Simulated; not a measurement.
Species: Ra34+. Configuration: [Kr] 4d10 4f8.

All-electron calculation, non-relativistic Kohn-Sham, PBE, spin-polarised, spherical densities, point nucleus; open shells are filled with parallel spins first (spin-orbit coupling, left out, can overturn this in heavy ions); relativity is left out, which matters for an element this heavy. Program: a radial shooting solver on a logarithmic mesh with Libxc functionals.

Energy parts (eV):
part                       energy
total                  -612282.24
kinetic                 612192.64
electron-nucleus      -1387878.29
Hartree                 173165.32
exchange-correlation     -9761.91

Orbitals (lengths in bohr, moments of r in powers of bohr):
1s down: occ. 1; eigenvalue (eV) -92743.69; <r> 0.01719
1s up: occ. 1; eigenvalue (eV) -92743.67; <r> 0.01719
2s up: occ. 1; eigenvalue (eV) -16887.13; <r> 0.07206
2s down: occ. 1; eigenvalue (eV) -16886.52; <r> 0.07206
2p up: occ. 3; eigenvalue (eV) -16350.85; <r> 0.06080
2p down: occ. 3; eigenvalue (eV) -16350.50; <r> 0.06080
3s up: occ. 1; eigenvalue (eV) -5041.885; <r> 0.1795
3s down: occ. 1; eigenvalue (eV) -5031.342; <r> 0.1793
3p up: occ. 3; eigenvalue (eV) -4783.954; <r> 0.1704
3p down: occ. 3; eigenvalue (eV) -4774.456; <r> 0.1702
3d up: occ. 5; eigenvalue (eV) -4303.194; <r> 0.1480
3d down: occ. 5; eigenvalue (eV) -4296.497; <r> 0.1478
4s up: occ. 1; eigenvalue (eV) -2006.540; <r> 0.3726
4s down: occ. 1; eigenvalue (eV) -1996.452; <r> 0.3733
4p up: occ. 3; eigenvalue (eV) -1888.971; <r> 0.3707
4p down: occ. 3; eigenvalue (eV) -1878.789; <r> 0.3714
4d up: occ. 5; eigenvalue (eV) -1672.674; <r> 0.3631
4d down: occ. 5; eigenvalue (eV) -1662.002; <r> 0.3641
4f up: occ. 7; eigenvalue (eV) -1383.556; <r> 0.3401
4f down: occ. 1; eigenvalue (eV) -1370.976; <r> 0.3415

The highest occupied level is 4f down at -1371.0 eV. The density falls to 0.001 e/bohr^3 at r = 1.09 bohr. For comparison, the ionisation energy in NIST's Atomic Spectra Database is 1390 eV (theoretical). In exact Kohn-Sham theory the highest level is minus the ionisation energy, but local and semilocal functionals leave it too shallow, through self-interaction and a potential that decays too fast; potentials with the right tail come closer. Virial ratio -V/T = 2.00015. Summed over all electrons, <r^2> = 4.386 bohr^2, which gives a Langevin (diamagnetic) susceptibility term of -3.47 x 10^-6 cm^3/mol. Spin moment in Bohr magnetons: 6. The spin density at the nucleus is -7.84 e/bohr^3 (1s 0.03, 2s -2.85, 3s -15.44, 4s 10.42). The electron density at the nucleus is 4.907e+05 e/bohr^3.

Run time: the run behind this took 0.16 s of wall time on one thread (processor not recorded).
